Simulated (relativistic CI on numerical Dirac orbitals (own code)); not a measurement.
**Electric-dipole lines of Cm LXV**

Computed by Dirac-Coulomb-Breit CI, KLI orbitals optimised for each configuration, model QED, unscaled Slater integrals (own radial code, finite nucleus).

Configuration list (outside the closed core [Ar] 3d10): 4s²4p², 4s²4p4d, 4s4p³, 4s²4d², 4p⁴, 4s²4p4f, 4s4p²4d, 4s²4f², 4s4p²4f, 4p²4d², 4s²4d4f, 4s4p4d², 4p³4d, 4p²4f², 4s4p4d4f, 4p³4f. Levels of other configurations are missing.

```tsv
λ vac (Å)	Lower	Upper	A (s⁻¹)	log gf	S velocity/length
18.783	4s²4p4d ³F°2 [6]	4s²4d² ³F2 [65]	8.43e+12	0.35	1.00
19.006	4s4p²4d ³D1 [10]	4s4p4d² ³D°1 [95]	1.29e+13	0.32	0.97
19.026	4s4p²4d ³D2 [12]	4s4p4d² ³D°2 [98]	1.13e+13	0.49	0.96
19.075	4s²4p² ³P0 [1]	4s²4p4d ³D°1 [7]	1.28e+13	0.32	1.01
19.128	4s²4p² ³P1 [2]	4s²4p4d ³P°1 [29]	8.50e+12	0.15	1.01
19.138	4s²4p4d ³P°2 [8]	4s²4d² ³P1 [80]	9.67e+12	0.20	0.99
19.144	4s4p³ ³D°1 [5]	4s4p²4d ³F2 [52]	7.21e+12	0.30	1.02
19.208	4s²4p² ³P1 [2]	4s²4p4d ³D°2 [26]	4.59e+12	0.10	1.02
19.224	4s²4p4f ³D3 [24]	4s²4d4f ³F°3 [183]	7.22e+12	0.45	0.99
19.236	4s4p³ ³P°2 [4]	4s4p²4d ³D2 [48]	9.66e+12	0.43	1.02
19.239	4s²4p4f ³G4 [25]	4s²4d4f ³H°5 [182]	8.20e+12	0.70	1.05
19.249	4s4p³ ³D°1 [5]	4s4p²4d ³D1 [51]	1.19e+13	0.30	1.01
19.312	4s²4p4d ³P°2 [8]	4s²4d² ³P2 [77]	5.77e+12	0.21	1.00
19.325	4s4p³ ³P°2 [4]	4s4p²4d ³D3 [46]	6.42e+12	0.40	1.02
19.338	4s²4p² ¹D2 [3]	4s²4p4d ³F°3 [27]	7.63e+12	0.48	1.02
19.380	4s²4p4f ³G3 [21]	4s²4d4f ³H°4 [168]	5.83e+12	0.47	1.05
19.390	4s²4p4f ³G4 [25]	4s²4d4f ³G°4 [179]	5.71e+12	0.46	0.99
19.393	4s²4p² ¹D2 [3]	4s²4p4d ³D°2 [26]	6.91e+12	0.29	1.01
19.396	4s4p³ ³D°3 [17]	4s4p²4d ³F4 [157]	6.07e+12	0.49	1.02
19.464	4s4p²4d ³D3 [14]	4s4p²4f ³F°3 [116]	4.90e+12	0.29	0.96
19.510	4s4p²4d ³F2 [15]	4s4p4d² ³G°3 [120]	5.17e+12	0.32	0.97
19.542	4s²4p4d ³F°3 [9]	4s²4d² ¹G4 [75]	6.31e+12	0.51	1.02
19.602	4s²4p4d ³F°3 [9]	4s²4d² ³F3 [74]	3.70e+12	0.17	1.00
19.668	4s²4p4d ³D°1 [7]	4s²4d² ³F2 [65]	1.07e+13	0.49	1.02
21.315	4s²4p² ³P2 [11]	4s4p³ ¹P°1 [82]	7.95e+12	0.21	1.00
21.475	4s²4p4d ³F°4 [30]	4s4p²4d ³F4 [192]	6.71e+12	0.62	1.01
21.572	4s²4p4d ³F°3 [9]	4s4p²4d ¹F3 [69]	3.85e+12	0.27	1.00
21.595	4s²4p² ³P1 [2]	4s4p³ ³P°1 [19]	3.95e+12	-0.08	1.00
21.624	4s²4p4d ³F°2 [6]	4s4p²4d ³G3 [50]	5.14e+12	0.40	1.02
21.655	4s²4p4d ³F°3 [27]	4s4p²4d ³F3 [172]	8.05e+12	0.60	1.01
21.663	4s²4p² ¹D2 [3]	4s4p³ ³S°1 [22]	5.51e+12	0.07	1.00
21.758	4s4p²4d ³D2 [12]	4p³4d ³F°3 [79]	3.83e+12	0.28	1.02
21.767	4s²4p² ¹D2 [3]	4s4p³ ¹D°2 [20]	6.08e+12	0.33	1.00
21.827	4s²4p4f ³D3 [24]	4s4p²4f ³F°4 [150]	4.52e+12	0.46	1.04
21.894	4s²4p4d ³D°1 [7]	4s4p²4d ³F2 [52]	6.47e+12	0.37	1.02
21.918	4s²4p4f ³G4 [25]	4s4p²4f ³G°5 [148]	3.63e+12	0.46	1.04
22.007	4s²4p4d ³F°2 [6]	4s4p²4d ³F2 [45]	3.38e+12	0.09	1.00
22.132	4s²4p4d ³F°3 [9]	4s4p²4d ³F4 [63]	3.02e+12	0.30	1.03
22.171	4s²4p4d ³P°2 [8]	4s4p²4d ³D3 [62]	5.23e+12	0.43	1.02
22.226	4s²4p² ³P2 [11]	4s4p³ ³P°2 [72]	4.87e+12	0.26	1.00
36.918	4s²4p² ³P2 [11]	4s²4p4d ³D°3 [33]	2.03e+12	0.46	1.01
37.909	4s²4p² ³P1 [2]	4s²4p4d ³P°2 [8]	1.02e+12	0.04	1.01
38.165	4s4p³ ³P°2 [4]	4s4p²4d ³D3 [14]	8.38e+11	0.11	1.01
38.452	4s²4p² ¹D2 [3]	4s²4p4d ³F°3 [9]	8.78e+11	0.13	1.01
39.135	4s²4p4d ³D°3 [33]	4s²4d² ³F4 [97]	2.07e+12	0.63	1.03
```

Terms are leading LS components. Brackets give the number of a level in order of energy, since labels repeat. The list gives strong lines, with weight on those to low levels, among the lowest 200 of 878 levels, so that lines to higher ones, which can be the strongest, are missing. Levels whose partners in the same complex of configurations lie outside the list can be far off, and so can their lines. Rates are taken at the computed energies, electric ones in the length gauge. A velocity-to-length ratio far from 1 marks an uncertain rate.

At this charge energies of transitions that change n are usually good to better than 1 %, and those within a shell (Δn = 0) to a few per cent.

Question: From the table, what is the radiative lifetime of 4s²4d² ³F2?

Answer: The listed rates from this level add up to about 1.91e+13 s⁻¹, 99 % of its decay; with all channels τ = 5.20e-14 s.

LS names give the leading component of a level, which can be under half, so a name can repeat, a term be missing and a line seem to break the LS rules.

Time and hardware: the run behind this took 0.68 s of wall time on one thread (processor not recorded).
